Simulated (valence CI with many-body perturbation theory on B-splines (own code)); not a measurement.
# Rg61+: calculated level list

Calculated by relativistic CI+MBPT: four valence electrons over a frozen Dirac-Fock core [Kr] 4d10, a basis of 7 s, 7 p, 7 d, 7 f, 4 g, 2 h functions for each j, with the one-electron correlation potential Σ1, the two-electron term Σ2, the three-electron term Σ3, Breit, model QED; selected CI, second order for the rest, scaled by the run's own slope (own B-spline code, finite nucleus).

The last digits are not significant, and no measured levels were compared; by estimate large intervals hold to a few tenths of a per cent, small ones and those within an open d or f shell to about a per cent. The list stops below the first excitations out of the core. The start configuration was taken from a lighter ion of the sequence.

Levels 46 to 90 of 107, with energies above the lowest level, (4f5/2^4) J=4. "Leading %" is the weight of the configuration and term that name the level; weights of strongly mixed levels are sums over their largest components and can fall short. In the jj column 3d3/2^4 stands for four electrons in 3d with j = 3/2.

| No. | Configuration | Term | J | E (eV) | Leading % | g | Second component | Leading jj |
| --- | --- | --- | --- | --- | --- | --- | --- | --- |
| 46 | 4f⁴ | ⁵D | 2 | 99.10 | 54 | 1.277 | 16 % 4f⁴ ¹D | 4f5/2^2 4f7/2^2 (96 %) |
| 47 | 4f⁴ | ³H | 5 | 99.62 | 32 | 1.103 | 19 % 4f⁴ ³G | 4f5/2^2 4f7/2^2 (93 %) |
| 48 | 4f⁴ | ³G | 4 | 99.94 | 51 | 0.983 | 25 % 4f⁴ ³H | 4f5/2^2 4f7/2^2 (98 %) |
| 49 | 4f⁴ | ³F | 3 | 100.00 | 45 | 1.074 | 25 % 4f⁴ ³G | 4f5/2^2 4f7/2^2 (96 %) |
| 50 | 4f⁴ | ³G | 3 | 100.76 | 33 | 1.046 | 19 % 4f⁴ ¹F | 4f5/2^2 4f7/2^2 (96 %) |
| 51 | 4f⁴ | ¹L | 8 | 100.81 | 54 | 1.041 | 43 % 4f⁴ ³K | 4f5/2^2 4f7/2^2 (99 %) |
| 52 | 4f⁴ | ⁵D | 0 | 102.51 | 58 |  | 29 % 4f⁴ ¹S | 4f5/2^2 4f7/2^2 (97 %) |
| 53 | 4f⁴ | ³K | 7 | 102.69 | 54 | 1.061 | 43 % 4f⁴ ³I | 4f5/2^2 4f7/2^2 (99 %) |
| 54 | 4f⁴ | ³H | 5 | 106.17 | 41 | 0.997 | 24 % 4f⁴ ³I | 4f5/2^2 4f7/2^2 (95 %) |
| 55 | 4f⁴ | ¹I | 6 | 106.87 | 49 | 1.022 | 29 % 4f⁴ ³I | 4f5/2^2 4f7/2^2 (97 %) |
| 56 | 4f⁴ | ³G | 3 | 107.02 | 41 | 1.005 | 26 % 4f⁴ ³D | 4f5/2^2 4f7/2^2 (96 %) |
| 57 | 4f⁴ | ³G | 4 | 108.17 | 30 | 1.034 | 26 % 4f⁴ ³F | 4f5/2^2 4f7/2^2 (96 %) |
| 58 | 4f⁴ | ³P | 2 | 108.49 | 33 | 1.096 | 27 % 4f⁴ ³F | 4f5/2^2 4f7/2^2 (95 %) |
| 59 | 4f⁴ | ³P | 1 | 110.73 | 45 | 1.075 | 40 % 4f⁴ ³D | 4f5/2^2 4f7/2^2 (95 %) |
| 60 | 4f⁴ | ³H | 4 | 115.48 | 45 | 0.963 | 20 % 4f⁴ ¹G | 4f5/2^2 4f7/2^2 (91 %) |
| 61 | 4f⁴ | ³F | 2 | 117.34 | 54 | 0.987 | 30 % 4f⁴ ³P | 4f5/2^2 4f7/2^2 (92 %) |
| 62 | 4f⁴ | ³H | 6 | 119.20 | 67 | 1.128 | 17 % 4f⁴ ¹I | 4f5/2^2 4f7/2^2 (93 %) |
| 63 | 4f⁴ | ⁵I | 7 | 121.07 | 44 | 1.069 | 44 % 4f⁴ ³K | 4f5/2 4f7/2^3 (98 %) |
| 64 | 4f⁴ | ⁵I | 8 | 123.52 | 47 | 1.090 | 24 % 4f⁴ ¹L | 4f5/2 4f7/2^3 (96 %) |
| 65 | 4f⁴ | ¹G | 4 | 123.81 | 42 | 1.083 | 32 % 4f⁴ ³F | 4f5/2^2 4f7/2^2 (87 %) |
| 66 | 4f⁴ | ³L | 9 | 129.09 | 74 | 1.074 | 26 % 4f⁴ ³M | 4f5/2 4f7/2^3 (100 %) |
| 67 | 4f⁴ | ³G | 4 | 129.51 | 36 | 1.036 | 27 % 4f⁴ ³H | 4f5/2 4f7/2^3 (93 %) |
| 68 | 4f⁴ | ⁵F | 5 | 129.55 | 26 | 1.107 | 22 % 4f⁴ ³I | 4f5/2 4f7/2^3 (97 %) |
| 69 | 4f⁴ | ³D | 1 | 130.16 | 56 | 0.689 | 27 % 4f⁴ ³P | 4f5/2 4f7/2^3 (100 %) |
| 70 | 4f⁴ | ³F | 3 | 130.44 | 39 | 1.190 | 36 % 4f⁴ ³D | 4f5/2 4f7/2^3 (99 %) |
| 71 | 4f⁴ | ³F | 2 | 130.61 | 33 | 1.271 | 32 % 4f⁴ ³P | 4f5/2 4f7/2^3 (93 %) |
| 72 | 4f⁴ | ³H | 6 | 130.80 | 60 | 1.125 | 13 % 4f⁴ ³I | 4f5/2 4f7/2^3 (91 %) |
| 73 | 4f⁴ | ³I | 7 | 133.61 | 52 | 1.058 | 34 % 4f⁴ ¹K | 4f5/2 4f7/2^3 (99 %) |
| 74 | 4f⁴ | ³M | 10 | 134.08 | 60 | 1.050 | 40 % 4f⁴ ¹N | 4f5/2 4f7/2^3 (98 %) |
| 75 | 4f⁴ | ¹D | 2 | 134.55 | 37 | 1.086 | 29 % 4f⁴ ³D | 4f5/2^2 4f7/2^2 (68 %) |
| 76 | 4f⁴ | ¹G | 4 | 135.68 | 43 | 1.072 | 21 % 4f⁴ ³F | 4f5/2 4f7/2^3 (96 %) |
| 77 | 4f⁴ | ³H | 5 | 136.58 | 31 | 1.143 | 24 % 4f⁴ ⁵G | 4f5/2 4f7/2^3 (94 %) |
| 78 | 4f⁴ | ³F | 3 | 136.96 | 40 | 0.950 | 35 % 4f⁴ ³G | 4f5/2 4f7/2^3 (96 %) |
| 79 | 4f⁴ | ³H | 6 | 137.64 | 27 | 1.058 | 26 % 4f⁴ ¹I | 4f5/2 4f7/2^3 (98 %) |
| 80 | 4f⁴ | ³G | 5 | 138.34 | 50 | 1.081 | 30 % 4f⁴ ³H | 4f5/2 4f7/2^3 (96 %) |
| 81 | 4f⁴ | ¹I | 6 | 138.54 | 34 | 1.081 | 28 % 4f⁴ ³H | 4f5/2 4f7/2^3 (95 %) |
| 82 | 4f⁴ | ³H | 4 | 139.53 | 30 | 1.072 | 28 % 4f⁴ ¹G | 4f5/2 4f7/2^3 (96 %) |
| 83 | 4f⁴ | ¹D | 2 | 139.86 | 58 | 0.983 | 18 % 4f⁴ ³F | 4f5/2 4f7/2^3 (81 %) |
| 84 | 4f⁴ | ³F | 3 | 140.81 | 40 | 1.174 | 29 % 4f⁴ ⁵D | 4f5/2 4f7/2^3 (98 %) |
| 85 | 4f⁴ | ³K | 8 | 141.93 | 50 | 1.051 | 44 % 4f⁴ ¹L | 4f5/2 4f7/2^3 (99 %) |
| 86 | 4f⁴ | ³P | 0 | 143.55 | 65 |  | 35 % 4f⁴ ¹S | 4f5/2^2 4f7/2^2 (71 %) |
| 87 | 4f⁴ | ³I | 7 | 144.24 | 54 | 1.073 | 31 % 4f⁴ ³K | 4f5/2 4f7/2^3 (99 %) |
| 88 | 4f⁴ | ³H | 4 | 146.54 | 46 | 0.997 | 32 % 4f⁴ ³F | 4f5/2 4f7/2^3 (89 %) |
| 89 | 4f⁴ | ³F | 2 | 148.36 | 47 | 1.025 | 34 % 4f⁴ ³P | 4f5/2 4f7/2^3 (95 %) |
| 90 | 4f⁴ | ³D | 1 | 148.59 | 43 | 1.056 | 34 % 4f⁴ ³P | 4f5/2 4f7/2^3 (96 %) |

Where two levels of one J and parity lie close, their mixing, g and order are uncertain.

Cost: the run behind this needed 1.9 min of wall time on one thread of Intel Xeon at 2.3 GHz. The host was shared with other jobs.
